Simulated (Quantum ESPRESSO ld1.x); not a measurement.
Input file for ld1.x (Quantum ESPRESSO 7.5):

```
 &input
    atom='No',
    iswitch=1,
    rel=1,
    lsd=1,
    dft='SLA-VWN',
    config='[Rn] 5f14 7s2',
    verbosity='high',
    prefix='ld1',
    max_out_wfc=37,
    file_charge='ld1.rho',
 /
```

Command: `OMP_NUM_THREADS=1 ld1.x < ld1.in > ld1.out`

It prints:

```
     Program LD1 v.7.5 starts

     --------------------------- All-electron run ----------------------------

     scalar relativistic calculation

     atomic number is102.00
     dft =SLA-VWN   lsd =1 sic =0 latt =0  beta=0.20 tr2=1.0E-14
     Exchange-correlation= SLA-VWN
                           (   1   2   0   0   0   0   0)
     mesh =2155 r(mesh) = 100.18587 a.u. xmin = -8.00 dx = 0.00800
     1 Ry =  13.60569312 eV, c = 137.03599908

     n l     nl                  e(Ry)          e(Ha)          e(eV)
     1 0     1S 1( 1.00)  -11051.668879095   -5525.834439547-150365.6152659
     2 0     2S 1( 1.00)   -2153.109536302   -1076.554768151 -29294.5476111
     2 1     2P 1( 3.00)   -1708.738824264    -854.369412132 -23248.5760703
     3 0     3S 1( 1.00)    -560.521637670    -280.260818835  -7626.2853909
     3 1     3P 1( 3.00)    -440.194361719    -220.097180859  -5989.1494000
     4 0     4S 1( 1.00)    -150.725118306     -75.362559153  -2050.7197056
     4 1     4P 1( 3.00)    -111.670866262     -55.835433131  -1519.3595371
     3 2     3D 1( 5.00)    -353.311036663    -176.655518332  -4807.0415418
     5 0     5S 1( 1.00)     -34.849287013     -17.424643506   -474.1487046
     5 1     5P 1( 3.00)     -22.219433983     -11.109716992   -302.3108001
     4 2     4D 1( 5.00)     -78.583240842     -39.291620421  -1069.1794595
     6 0     6S 1( 1.00)      -4.728037166      -2.364018583    -64.3282228
     5 2     5D 1( 5.00)     -10.768833417      -5.384416708   -146.5174428
     4 3     4F 1( 7.00)     -45.526254532     -22.763127266   -619.4162482
     6 1     6P 1( 3.00)      -1.901102095      -0.950551048    -25.8658117
     5 3     5F 1( 7.00)      -0.437448636      -0.218724318     -5.9517919
     7 0     7S 1( 1.00)      -0.319293678      -0.159646839     -4.3442118
     1 0     1S 2( 1.00)  -11051.668879095   -5525.834439547-150365.6152659
     2 0     2S 2( 1.00)   -2153.109536302   -1076.554768151 -29294.5476111
     2 1     2P 2( 3.00)   -1708.738824264    -854.369412132 -23248.5760703
     3 0     3S 2( 1.00)    -560.521637670    -280.260818835  -7626.2853909
     3 1     3P 2( 3.00)    -440.194361719    -220.097180859  -5989.1494000
     4 0     4S 2( 1.00)    -150.725118306     -75.362559153  -2050.7197056
     4 1     4P 2( 3.00)    -111.670866262     -55.835433131  -1519.3595371
     3 2     3D 2( 5.00)    -353.311036663    -176.655518332  -4807.0415418
     5 0     5S 2( 1.00)     -34.849287013     -17.424643506   -474.1487046
     5 1     5P 2( 3.00)     -22.219433983     -11.109716992   -302.3108001
     4 2     4D 2( 5.00)     -78.583240842     -39.291620421  -1069.1794595
     6 0     6S 2( 1.00)      -4.728037166      -2.364018583    -64.3282228
     5 2     5D 2( 5.00)     -10.768833417      -5.384416708   -146.5174428
     4 3     4F 2( 7.00)     -45.526254532     -22.763127266   -619.4162482
     6 1     6P 2( 3.00)      -1.901102095      -0.950551048    -25.8658117
     5 3     5F 2( 7.00)      -0.437448636      -0.218724318     -5.9517919
     7 0     7S 2( 1.00)      -0.319293678      -0.159646839     -4.3442118

     final scf error:  1.3E-15 reached in  37 iterations

     Etot =  -73149.829201 Ry,  -36574.914600 Ha, -995254.128104 eV
     Total magnetization:    0.00 Bohr mag.

     Ekin =   91011.486899 Ry,   45505.743450 Ha, 1238274.361419 eV
     Encl = -189875.382462 Ry,  -94937.691231 Ha,-2583386.185393 eV
     Eh   =   26823.928899 Ry,   13411.964449 Ha,  364958.144950 eV
     Exc  =   -1109.862536 Ry,    -554.931268 Ha,  -15100.449080 eV

     normalization and overlap integrals

     s(1S/1S) =  1.000000  <r> =   0.0116  <r2> =    0.0002  r(max) =   0.0066
     s(1S/2S) = -0.070909
     s(1S/3S) = -0.030641
     s(1S/4S) = -0.015782
     s(1S/5S) = -0.008301
     s(1S/6S) = -0.003681
     s(1S/7S) = -0.001008
     s(2S/2S) =  1.000000  <r> =   0.0486  <r2> =    0.0028  r(max) =   0.0407
     s(2S/3S) = -0.020677
     s(2S/4S) = -0.010109
     s(2S/5S) = -0.005248
     s(2S/6S) = -0.002320
     s(2S/7S) = -0.000635
     s(2P/2P) =  1.000000  <r> =   0.0469  <r2> =    0.0027  r(max) =   0.0361
     s(2P/3P) = -0.014956
     s(2P/4P) = -0.007005
     s(2P/5P) = -0.003495
     s(2P/6P) = -0.001302
     s(3S/3S) =  1.000000  <r> =   0.1259  <r2> =    0.0182  r(max) =   0.1161
     s(3S/4S) = -0.007598
     s(3S/5S) = -0.003775
     s(3S/6S) = -0.001652
     s(3S/7S) = -0.000452
     s(3P/3P) =  1.000000  <r> =   0.1329  <r2> =    0.0205  r(max) =   0.1218
     s(3P/4P) = -0.006060
     s(3P/5P) = -0.002893
     s(3P/6P) = -0.001069
     s(4S/4S) =  1.000000  <r> =   0.2699  <r2> =    0.0822  r(max) =   0.2585
     s(4S/5S) = -0.002831
     s(4S/6S) = -0.001202
     s(4S/7S) = -0.000327
     s(4P/4P) =  1.000000  <r> =   0.2962  <r2> =    0.0995  r(max) =   0.2822
     s(4P/5P) = -0.002230
     s(4P/6P) = -0.000802
     s(3D/3D) =  1.000000  <r> =   0.1216  <r2> =    0.0173  r(max) =   0.1006
     s(3D/4D) = -0.004445
     s(3D/5D) = -0.001900
     s(5S/5S) =  1.000000  <r> =   0.5442  <r2> =    0.3312  r(max) =   0.5226
     s(5S/6S) = -0.000842
     s(5S/7S) = -0.000226
     s(5P/5P) =  1.000000  <r> =   0.6210  <r2> =    0.4330  r(max) =   0.5892
     s(5P/6P) = -0.000553
     s(4D/4D) =  1.000000  <r> =   0.3058  <r2> =    0.1075  r(max) =   0.2845
     s(4D/5D) = -0.001653
     s(6S/6S) =  1.000000  <r> =   1.2028  <r2> =    1.6194  r(max) =   1.0909
     s(6S/7S) = -0.000125
     s(5D/5D) =  1.000000  <r> =   0.7160  <r2> =    0.5825  r(max) =   0.6538
     s(4F/4F) =  1.000000  <r> =   0.2946  <r2> =    0.1006  r(max) =   0.2424
     s(4F/5F) = -0.000887
     s(6P/6P) =  1.000000  <r> =   1.5664  <r2> =    2.7826  r(max) =   1.3540
     s(5F/5F) =  1.000000  <r> =   1.0607  <r2> =    1.4142  r(max) =   0.7859
     s(7S/7S) =  1.000000  <r> =   3.7077  <r2> =   15.7039  r(max) =   3.0619
     s(1S/1S) =  1.000000  <r> =   0.0116  <r2> =    0.0002  r(max) =   0.0066
     s(1S/2S) = -0.070909
     s(1S/3S) = -0.030641
     s(1S/4S) = -0.015782
     s(1S/5S) = -0.008301
     s(1S/6S) = -0.003681
     s(1S/7S) = -0.001008
     s(2S/2S) =  1.000000  <r> =   0.0486  <r2> =    0.0028  r(max) =   0.0407
     s(2S/3S) = -0.020677
     s(2S/4S) = -0.010109
     s(2S/5S) = -0.005248
     s(2S/6S) = -0.002320
     s(2S/7S) = -0.000635
     s(2P/2P) =  1.000000  <r> =   0.0469  <r2> =    0.0027  r(max) =   0.0361
     s(2P/3P) = -0.014956
     s(2P/4P) = -0.007005
     s(2P/5P) = -0.003495
     s(2P/6P) = -0.001302
     s(3S/3S) =  1.000000  <r> =   0.1259  <r2> =    0.0182  r(max) =   0.1161
     s(3S/4S) = -0.007598
     s(3S/5S) = -0.003775
     s(3S/6S) = -0.001652
     s(3S/7S) = -0.000452
     s(3P/3P) =  1.000000  <r> =   0.1329  <r2> =    0.0205  r(max) =   0.1218
     s(3P/4P) = -0.006060
     s(3P/5P) = -0.002893
     s(3P/6P) = -0.001069
     s(4S/4S) =  1.000000  <r> =   0.2699  <r2> =    0.0822  r(max) =   0.2585
     s(4S/5S) = -0.002831
     s(4S/6S) = -0.001202
     s(4S/7S) = -0.000327
     s(4P/4P) =  1.000000  <r> =   0.2962  <r2> =    0.0995  r(max) =   0.2822
     s(4P/5P) = -0.002230
     s(4P/6P) = -0.000802
     s(3D/3D) =  1.000000  <r> =   0.1216  <r2> =    0.0173  r(max) =   0.1006
     s(3D/4D) = -0.004445
     s(3D/5D) = -0.001900
     s(5S/5S) =  1.000000  <r> =   0.5442  <r2> =    0.3312  r(max) =   0.5226
     s(5S/6S) = -0.000842
     s(5S/7S) = -0.000226
     s(5P/5P) =  1.000000  <r> =   0.6210  <r2> =    0.4330  r(max) =   0.5892
     s(5P/6P) = -0.000553
     s(4D/4D) =  1.000000  <r> =   0.3058  <r2> =    0.1075  r(max) =   0.2845
     s(4D/5D) = -0.001653
     s(6S/6S) =  1.000000  <r> =   1.2028  <r2> =    1.6194  r(max) =   1.0909
     s(6S/7S) = -0.000125
     s(5D/5D) =  1.000000  <r> =   0.7160  <r2> =    0.5825  r(max) =   0.6538
     s(4F/4F) =  1.000000  <r> =   0.2946  <r2> =    0.1006  r(max) =   0.2424
     s(4F/5F) = -0.000887
     s(6P/6P) =  1.000000  <r> =   1.5664  <r2> =    2.7826  r(max) =   1.3540
     s(5F/5F) =  1.000000  <r> =   1.0607  <r2> =    1.4142  r(max) =   0.7859
     s(7S/7S) =  1.000000  <r> =   3.7077  <r2> =   15.7039  r(max) =   3.0619

     ------------------------ End of All-electron run ------------------------
```

Run on one thread of a shared host, so times are rough (Intel(R) Xeon(R) Processor @ 2.60GHz): 1.2 s of CPU time, 1.6 s wall, 37 iterations on 2155 mesh points.
